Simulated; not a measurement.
Results at the PBE0-D4/def2-TZVP geometry: size of the dipole moment (B3LYP/def2-TZVPP) 1.81 D; HOMO energy (ωB97M-V/def2-TZVPP) -9.99 eV; HOMO energy (B3LYP/def2-TZVPP) -7.50 eV.

Each molecule was computed in one conformer, which needn't be the lowest.

Problem. Which molecule gave them?
A. `C[O][Sn]([CH3])([F])[SH]`
B. `C=[CH][SnH2][CH3]`
C. `C[N](C)[Sn]([Cl])([Cl])[N](C)C`
D. `[F][SnH3]`

Solution. A. The others give `C=[CH][SnH2][CH3]`: 0.70, -10.03, -7.58; `[F][SnH3]`: 2.72, -11.62, -9.17; `C[N](C)[Sn]([Cl])([Cl])[N](C)C`: 2.72, -8.95, -6.46.

B3LYP here is the variant with VWN-RPA as its local correlation; programs differ in this.

Wall-clock times of runs on species here: PBE0-D4/def2-TZVP vibrational analysis (2 runs), 22 s to 1.9 min each. They ran on 2 to 4 threads of Intel Xeon Platinum 8581C (where recorded). Some shared hosts; development build.
